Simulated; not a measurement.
The gradient vanishes at this geometry of [AsH3]+ (point group D3h).

```xyz
4

As     0.0000     0.0000     0.0000
H     -0.7491     0.0000     1.2975
H     -0.7491     0.0000    -1.2975
H      1.4983     0.0000     0.0000
```
Charge +1, spin multiplicity 2.

Question: Is this stationary point a minimum or a saddle point for PBE-D3(BJ)/def2-TZVP, unrestricted as run? Give the evidence from the Hessian.

Answer: First-order saddle, 584i cm⁻¹. Harmonic wavenumbers (cm⁻¹): 584i, 868, 868, 2250, 2334, 2334. The lowest imaginary mode moves mainly H2, H3, H4. Stepping along it and relaxing lowers the energy by 0.146 eV: the bonds are kept, in a shape that is pyramidal, angles summing to 337° (that point against this one: another conformation or arrangement), and the point group is then C3v (minimum). The finite-difference Hessian keeps the D3 coordination weights fixed. At the final point <S²> = 0.75.
